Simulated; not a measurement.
Q: Lv, 116 electrons, occupied as [Rn] 5f14 6d10 7s2 7p4 (a chosen configuration; the ground configuration is not known). All-electron calculation, scalar-relativistic Kohn-Sham, exchange-only LDA, spin-polarised, spherical densities, finite nucleus; open shells are filled with parallel spins first (spin-orbit coupling, left out, can overturn this in heavy ions); Fermi nuclear charge, rms radius 6.12 fm (estimated from 0.836 A^(1/3) + 0.57 fm). Program: a radial shooting solver on a logarithmic mesh with Libxc functionals. Some entries of the table are withheld. Estimate them.

| orbital | occ. | eigenvalue (hartree) | <r> (bohr) | <r^2> (bohr^2) |
|---|---|---|---|---|
| 1s up | 1 | -7784.926 | 0.009139 | 0.0001235 |
| 1s down | 1 | -7784.925 | 0.009139 | 0.0001235 |
| 2s up | 1 | -1614.319 | 0.03844 | 0.001786 |
| 2s down | 1 | -1614.318 | 0.03844 | 0.001786 |
| 2p up | 3 | -1179.921 | 0.03967 | 0.001944 |
| 2p down | 3 | -1179.921 | 0.03967 | 0.001944 |
| 3s up | 1 | -436.7140 | 0.1009 | 0.01173 |
| 3s down | 1 | -436.7137 | 0.1009 | 0.01173 |
| 3p up | 3 | -321.4471 | 0.1118 | 0.01457 |
| 3p down | 3 | -321.4467 | 0.1118 | 0.01457 |
| 3d up | 5 | -256.6410 | 0.1037 | 0.01255 |
| 3d down | 5 | -256.6407 | 0.1037 | 0.01255 |
| 4s up | 1 | -127.2443 | 0.2152 | 0.05232 |
| 4s down | 1 | -127.2439 | 0.2152 | 0.05232 |
| 4p up | 3 | -90.01160 | 0.2448 | 0.06808 |
| 4p down | 3 | -90.01111 | 0.2448 | 0.06808 |
| 4d up | 5 | -65.41754 | 0.2532 | 0.07359 |
| 4d down | 5 | -65.41704 | 0.2532 | 0.07359 |
| 4f up | 7 | -43.26879 | 0.2393 | 0.06587 |
| 4f down | 7 | -43.26832 | 0.2393 | 0.06587 |
| 5s up | 1 | -34.43671 | 0.4214 | 0.1987 |
| 5s down | 1 | -34.43589 | 0.4214 | 0.1987 |
| 5p up | 3 | -21.88466 | 0.4928 | 0.2724 |
| 5p down | 3 | -21.88379 | 0.4928 | 0.2724 |
| 5d up | 5 | -12.78973 | 0.5532 | 0.3462 |
| 5d down | 5 | -12.78863 | 0.5532 | 0.3462 |
| 6s up | 1 | -6.97919 | 0.8410 | 0.7868 |
| 6s down | 1 | -6.97702 | 0.8410 | 0.7868 |
| 5f up | 7 | -4.56729 | 0.6404 | 0.4737 |
| 5f down | 7 | -4.56586 | 0.6403 | 0.4736 |
| 6p up | 3 | -3.42468 | (1) | 1.232 |
| 6p down | 3 | -3.42195 | (2) | 1.230 |
| 6d up | 5 | -0.92997 | 1.413 | 2.277 |
| 6d down | 5 | -0.91913 | 1.403 | 2.238 |
| 7s up | 1 | -0.76628 | (3) | 4.357 |
| 7s down | 1 | -0.73468 | (4) | 4.255 |
| 7p up | 3 | -0.18184 | 3.068 | 10.80 |
| 7p down | 1 | -0.13234 | 3.126 | 11.37 |

A: 
(1) 6p up <r> (bohr): 1.050
(2) 6p down <r> (bohr): 1.049
(3) 7s up <r> (bohr): 1.971
(4) 7s down <r> (bohr): 1.948

The calculation behind this took 0.49 s on one thread (processor not recorded).
